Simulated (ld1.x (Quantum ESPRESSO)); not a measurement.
# Cutoff test, polonium, TM

ld1.x (Quantum ESPRESSO) 7.5 input, shortened:

```
&input
   title='Po', zed=84., rel=1, dft='PBE', iswitch=3,
   config='[Xe] 4f14 5d10 6s1 6p5 6d-2'
 /
 &inputp
   pseudotype=2, tm=.true., lloc=-1, rcloc=1.35,
   nlcc=.false.
 /
3
6S  1  0   1.00   0.00  1.65  1.65  0.0
6P  2  1   5.00   0.00  1.70  1.70  0.0
6D  3  2  -2.00   0.15  1.70  1.70  0.0
 &test
   configts(1)='6s1 6p5'
 /
```

The pseudo-atom Hamiltonian at the reference potential is diagonalised in spherical Bessel functions j_l(qr) that vanish at 20 bohr, with q² up to the cutoff. All-electron valence levels (Ry): 6s -1.3146, 6p -0.4604.

Problem. How do the lowest levels (Ry) of each channel move with the cutoff, and are there ghosts?

Solution.

| cutoff (Ry) | s #1 | s #2 | s #3 | p #1 | p #2 | p #3 | d #1 | d #2 | f #1 | Σ f·Δε (mRy) |
| --- | --- | --- | --- | --- | --- | --- | --- | --- | --- | --- |
| 8 | -1.3941 | -1.2374 | -0.0438 | -0.4483 | 0.0245 | 0.1193 | -0.5021 | 0.0629 | 0.1121 | 142.9 |
| 12 | -4.8522 | -1.2768 | -0.0539 | -0.4918 | 0.0226 | 0.1162 | -1.1014 | 0.0593 | 0.1121 | 192.1 |
| 18 | -9.4626 | -1.2907 | -0.0542 | -0.5486 | 0.0200 | 0.1124 | -1.9139 | 0.0561 | 0.1121 | 462.4 |
| 30 | -13.1880 | -1.3120 | -0.0546 | -1.9677 | -0.4043 | 0.0250 | -2.7762 | 0.0526 | 0.1121 | 289.2 |
| 40 | -14.2400 | -1.3142 | -0.0546 | -3.2913 | -0.4556 | 0.0234 | -3.1659 | 0.0504 | 0.1121 | 30.9 |
| 50 | -14.4825 | -1.3150 | -0.0549 | -3.7763 | -0.4600 | 0.0233 | -3.3058 | 0.0494 | 0.1121 | 8.2 |
| 60 | -14.5447 | -1.3158 | -0.0552 | -3.9014 | -0.4600 | 0.0233 | -3.3478 | 0.0490 | 0.1121 | 6.8 |
| 80 | -14.5816 | -1.3160 | -0.0553 | -3.9792 | -0.4603 | 0.0233 | -3.3620 | 0.0487 | 0.1121 | 5.5 |
| 110 | -14.5925 | -1.3163 | -0.0553 | -4.0019 | -0.4611 | 0.0233 | -3.3645 | 0.0486 | 0.1121 | 1.3 |
| 140 | -14.5927 | -1.3164 | -0.0553 | -4.0023 | -0.4612 | 0.0233 | -3.3771 | 0.0486 | 0.1121 | 0.7 |
| 180 | -14.5927 | -1.3164 | -0.0553 | -4.0026 | -0.4613 | 0.0233 | -3.4157 | 0.0485 | 0.1121 | 0.2 |
| 400 | -14.5927 | -1.3164 | -0.0553 | -4.0028 | -0.4613 | 0.0233 | -4.9710 | -0.2569 | 0.1121 | 0.0 |

Result: ghost states, extra bound levels that the all-electron valence spectrum of the same l lacks: s at -198.5 eV, d at -67.6 eV, p at -54.5 eV, d at -3.5 eV (a true bound ghost makes a file unfit for plane-wave use); 10 mRy is reached at 50 Ry and 1 mRy at 140 Ry.

The calculation behind this took 1.4 s on one thread (processor not recorded).
